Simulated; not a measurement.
The numbers below are computed, except where a source is named.
Q: These are the eigenvalues of the occupied orbitals of an atom or ion with whole-number occupations (eV). Level of theory: scalar-relativistic Kohn-Sham, TASK exchange with Perdew-Wang LDA correlation, spin-polarised, spherical densities, finite nucleus; meta-GGA in the generalised Kohn-Sham scheme; Fermi nuclear charge, rms radius of each element as measured or else 0.836 A^(1/3) + 0.57 fm (a radial shooting solver on a logarithmic mesh with Libxc functionals).

1s: -150131.5
2s: -29311.53
2p: -23336.73
3s: -7663.296
3p: -6039.342
3d: -4846.795
4s: -2081.799
4p: -1551.984
4d: -1095.659
4f: -639.5047
5s: -495.0022
5p: -323.6786
5d: -165.0188
6s: -82.2469
6p: -42.4982
5f: -20.5605

Which element is it, and in what charge state? The configuration may be excited. Open shells, if any, are filled with parallel spins first.

A: Z = 102, nobelium, charge +2: No2+ in [Rn] 5f14. The list shows which subshells hold electrons but not how many an open one holds; the 1s level, -5517.2 hartree, gives Z - s = 105.0 by -(Z - s)^2/2, which with screening and relativity narrows Z to a few neighbours, and the depths of the outer levels then fix element, charge and occupations together.

Cost: the run behind this took 0.48 s (wall time) on one thread (processor not recorded).
